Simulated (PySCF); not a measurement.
PySCF input:

```python
from pyscf import gto, scf, dft

mol = gto.M(
    atom='''
    C    -0.82887003    0.04033910    0.27540525
    C     0.65302642   -0.04629898   -0.02558086
    Cl    1.33388926   -1.61785535    0.59742071
    Cl    1.54924575    1.29747360    0.81855229
    Cl   -1.54790087   -1.30891407   -0.83225821
    Cl   -1.33073551    1.63090185   -0.60926926
    H     0.97858506    0.00845681   -1.06452024
    ''',
    basis='def2-tzvpd',
    charge=-1,
    spin=0,
    verbose=4,
)

mf = scf.RHF(mol).density_fit(auxbasis='def2-universal-jkfit')
mf.conv_tol = 1e-9
mf.max_cycle = 100
mf.max_memory = 1500
mf.kernel()
if not mf.converged:
    mf = mf.newton()
    mf.kernel(mf.make_rdm1())
mf.analyze()
```

Problem. Which total energy does the run end on?

Solution. -1914.35705 Eh (HF/def2-TZVPD).

It need not be the lowest isomer of its formula. Whether it binds its extra electron was not tested at this geometry.
